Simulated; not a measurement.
Species: V14+. Configuration: [He] 2s2 2p5 (the NIST ground configuration). Calculated with a radial shooting solver on a logarithmic mesh with Libxc functionals: scalar-relativistic Kohn-Sham, LDA (Slater exchange, Perdew-Wang correlation), spin-polarised, spherical densities, finite nucleus; open shells are filled with parallel spins first; Fermi nuclear charge, rms radius 3.6002 fm.

Unscreened Slater integrals over Kohn-Sham orbitals (eV). They are taken over the spin-up orbitals. Empty in this configuration: 3s.

F0(2p,2p): 94.659
F2(2p,2p): 44.783
F0(2p,2s): 87.164
G1(2p,2s): 50.235
F0(2p,1s): 129.57
G1(2p,1s): 22.121
F0(2p,3s): 42.684
G1(2p,3s): 4.3901
F0(2s,2s): 82.339
F0(2s,1s): 115.62
G0(2s,1s): 10.677
F0(2s,3s): 41.822
G0(2s,3s): 3.4679
F0(1s,1s): 384.99
F0(1s,3s): 48.548
G0(1s,3s): 2.2703
F0(3s,3s): 32.551

Derived for the open shells (J is the average intra-shell exchange parameter used in DFT+U). 2p: J = F2/5 = 8.957 eV.

The calculation behind this took 0.07 s of wall time on one thread (processor not recorded).
